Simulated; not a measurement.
Total energies of (Cl2In-mu-NHMe)3 (C3H12Cl6In3N3) from the program at PBE0-D4/def2-TZVP, gas phase (1 Eh = 27.2114 eV = 2625.5 kJ/mol). The reference geometry is relaxed at PBE-D4/def2-SVP.

| atom | x (Å) | y (Å) | z (Å) |
| --- | --- | --- | --- |
| In1 | -1.0998 | -1.6237 | -0.4347 |
| Cl2 | 0.1068 | -2.8055 | 1.2464 |
| Cl3 | -2.6914 | -2.6923 | -1.8337 |
| N4 | 0.5017 | -0.8362 | -1.7380 |
| C5 | 1.4902 | -1.9007 | -2.0593 |
| In6 | 1.4038 | 1.0484 | -1.0147 |
| Cl7 | 3.7181 | 0.9812 | -1.5396 |
| Cl8 | -0.1007 | 2.6408 | -1.9516 |
| N9 | 1.2400 | 1.2115 | 1.1771 |
| C10 | 2.1625 | 0.2945 | 1.9013 |
| In11 | -0.8430 | 1.2263 | 1.9448 |
| Cl12 | -0.8768 | 0.0985 | 4.0296 |
| Cl13 | -1.5552 | 3.4849 | 1.8458 |
| N14 | -2.1331 | 0.0374 | 0.5846 |
| C15 | -2.9833 | 0.8489 | -0.3292 |
| H16 | 0.0330 | -0.5395 | -2.6093 |
| H17 | 1.0192 | -2.7088 | -2.6574 |
| H18 | 1.8649 | -2.3488 | -1.1176 |
| H19 | 2.3577 | -1.4927 | -2.6181 |
| H20 | 1.5341 | 2.1863 | 1.3567 |
| H21 | 2.1401 | 0.4904 | 2.9921 |
| H22 | 3.2016 | 0.4064 | 1.5287 |
| H23 | 1.8390 | -0.7531 | 1.7460 |
| H24 | -2.7453 | -0.4538 | 1.2577 |
| H25 | -2.3389 | 1.3979 | -1.0430 |
| H26 | -3.5677 | 1.6021 | 0.2366 |
| H27 | -3.6774 | 0.1995 | -0.9012 |

| state | geometry | energy (Eh) |
| --- | --- | --- |
| charge 0 singlet | reference | -3616.84186 |
| charge 1 doublet | reference | -3616.47136 |
| charge -1 doublet | reference | -3616.89787 |
| charge -1 doublet | relaxed at PBE-D4/def2-SVP | -3616.92685 |
| free In atom (doublet) | – | -190.11398 |
| free Cl atom (doublet) | – | -459.99739 |
| free N atom (quartet) | – | -54.54382 |
| free C atom (triplet) | – | -37.80537 |
| free H atom (doublet) | – | -0.50104 |

In the def2 sets In takes a core potential; there is no spin–orbit coupling. Single mean-field runs in def2-TZVP are fitted with def2-universal-jkfit.

**Question.** Work out the vertical ionisation energy to the doublet.

**Answer.** E(charge 1 doublet) − E(charge 0 singlet) = -3616.47136 − (-3616.84186) = 0.37050 Eh = 10.08 eV. For comparison, −ε of the highest occupied level is 8.73 eV at this level, 1.35 eV less.

**Question.** Work out the vertical electron affinity, to the doublet.

**Answer.** E(charge 0 singlet) − E(charge -1 doublet) = -3616.84186 − (-3616.89787) = 0.05601 Eh = 1.52 eV. The basis lacks diffuse functions, which makes affinities too small.

**Question.** Give the fundamental gap IE − EA, the Mulliken electronegativity (IE + EA)/2 and the hardness (IE − EA)/2.

**Answer.** From the values in Eh: IE − EA = 0.37050 − 0.05601 = 0.31449 Eh = 8.56 eV; (IE + EA)/2 = 5.80 eV; (IE − EA)/2 = 4.28 eV. The HOMO–LUMO gap of the same run is 6.03 eV, 2.53 eV smaller than the fundamental gap.

**Question.** How much does the charge -1 doublet relax, and what is the adiabatic electron affinity?

**Answer.** Relaxation: -3616.89787 − (-3616.92685) = 0.02898 Eh = 0.79 eV. Adiabatic electron affinity: 0.08499 Eh = 2.31 eV, without zero-point energy. Bonds change on the way (1 lost, 2 formed), so the relaxed form is another species. 

**Question.** What is the binding energy per atom against free atoms?

**Answer.** Atoms: 3 × (-190.11398) + 6 × (-459.99739) + 3 × (-54.54382) + 3 × (-37.80537) + 12 × (-0.50104) = -3613.38633 Eh. Binding: -3613.38633 − (-3616.84186) = 3.45553 Eh = 94.03 eV, or 3.48 eV for each of 27 atoms (no zero-point energy, no counterpoise term).

Timing: 4 timed runs behind this (PBE0-D4/def2-TZVP single point; inputs of 27 atoms) took 6.5 to 19 s of wall time each, on one NVIDIA H100 GPU, with 2 threads of AMD EPYC 7R13. Launch command: `dft run in.yaml --threads 2 --pin off --events-out ev --progress --plain --max-ram 22528MiB --backend cuda --devices 0, --max-vram 18GiB`. The hosts and some GPUs were shared, so the times are rough. The program was a development build.
